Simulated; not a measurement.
Reactions of Cl₂H₃N₂Ta, SMILES `[NH]=[Ta]([NH2])([Cl])[Cl]`.

Gas-phase electronic energies from the program, PBE0-D4/def2-TZVP geometries. CBS: MP2 limit from def2 TZ/QZ plus the TZ coupled-cluster correction, frozen cores. This one scheme is used for every species. DFT in def2-TZVPP. def2 core potentials past Kr. For Nb, Ta outer-core shells are correlated without core-valence functions, which leaves a few kJ/mol of doubt a bond. Each species was taken in one conformer, which may not be the lowest.

```json
{"reaction": "`[NH]=[Ta]([NH2])([Cl])[Cl]` + `ClC1=NCC1` → `[NH]=[Ta]([Cl])([Cl])[Cl]` + `NC1=NCC1`", "MP2/CBS(def2) (kJ/mol)": "-90", "ωB97M-V (kJ/mol)": "-89", "PBE0-D4 (kJ/mol)": "-94", "CCSD(T)/CBS(def2) (kJ/mol)": "-84"}
{"reaction": "`[NH]=[Ta]([NH2])([Cl])[Cl]` + `OBBS` → `[NH]=[Ta]([NH2])([OH])[Cl]` + `SBBCl`", "MP2/CBS(def2) (kJ/mol)": "72", "ωB97M-V (kJ/mol)": "65", "PBE0-D4 (kJ/mol)": "66", "CCSD(T)/CBS(def2) (kJ/mol)": "66"}
{"reaction": "`[NH]=[Ta]([NH2])([Cl])[Cl]` + `CC[NH][AlH2]` → `[CH3][Ta](=[NH])([Cl])[Cl]` + `NC[NH][AlH2]`", "MP2/CBS(def2) (kJ/mol)": "135", "ωB97M-V (kJ/mol)": "130", "PBE0-D4 (kJ/mol)": "129", "CCSD(T)/CBS(def2) (kJ/mol)": "132"}
{"reaction": "`[NH]=[Ta]([NH2])([Cl])[Cl]` + H₂O → `[NH]=[Ta]([NH2])([OH])[Cl]` + HCl", "MP2/CBS(def2) (kJ/mol)": "42", "ωB97M-V (kJ/mol)": "25", "PBE0-D4 (kJ/mol)": "31", "CCSD(T)/CBS(def2) (kJ/mol)": "32"}
{"reaction": "`[NH]=[Ta]([NH2])([Cl])[Cl]` + `[NH]=[Nb]([NH2])([Cl])[Cl]` → `[NH]=[Ta]([NH2])([NH2])[Cl]` + `[NH]=[Nb]([Cl])([Cl])[Cl]`", "MP2/CBS(def2) (kJ/mol)": "21", "ωB97M-V (kJ/mol)": "23", "PBE0-D4 (kJ/mol)": "22", "CCSD(T)/CBS(def2) (kJ/mol)": "22"}
{"reaction": "`[NH]=[Ta]([NH2])([Cl])[Cl]` + CH₄ → `[CH3][Ta](=[NH])([Cl])[Cl]` + NH₃", "MP2/CBS(def2) (kJ/mol)": "117", "ωB97M-V (kJ/mol)": "116", "PBE0-D4 (kJ/mol)": "115", "CCSD(T)/CBS(def2) (kJ/mol)": "115"}
{"reaction": "`[NH]=[Ta]([NH2])([Cl])[Cl]` + HCl → `[NH]=[Ta]([Cl])([Cl])[Cl]` + NH₃", "MP2/CBS(def2) (kJ/mol)": "-62", "ωB97M-V (kJ/mol)": "-54", "PBE0-D4 (kJ/mol)": "-57", "CCSD(T)/CBS(def2) (kJ/mol)": "-54"}
{"reaction": "`[NH]=[Ta]([NH2])([Cl])[Cl]` + NH₃ → `[NH]=[Ta]([NH2])([NH2])[Cl]` + HCl", "MP2/CBS(def2) (kJ/mol)": "87", "ωB97M-V (kJ/mol)": "79", "PBE0-D4 (kJ/mol)": "82", "CCSD(T)/CBS(def2) (kJ/mol)": "79"}
```

Largest T1 diagnostic: 0.020, for `[NH]=[Nb]([NH2])([Cl])[Cl]`.

Wall times of runs on species here (2 to 12 atoms): PBE0-D4/def2-TZVPP single point (17 runs), 0.2 to 5.5 s each; B97M-V/def2-TZVPP single point (16 runs), 0.55 to 15 s each; wB97M-V/def2-TZVPP single point (17 runs), 0.55 to 20 s each; PBE0-D4/def2-TZVP relaxation (17 runs), 0.65 to 39 s each; PBE0-D4/def2-TZVP vibrational analysis (16 runs), 0.8 s to 3.7 min each; CCSD(T)/def2-TZVPP single point (17 runs), 0.25 s to 10 min each. They ran on 2 to 4 threads of various AMD EPYC, Arm Neoverse and Intel Xeon processors (where recorded). Some hosts were shared, so the times are rough. The program was a development build.
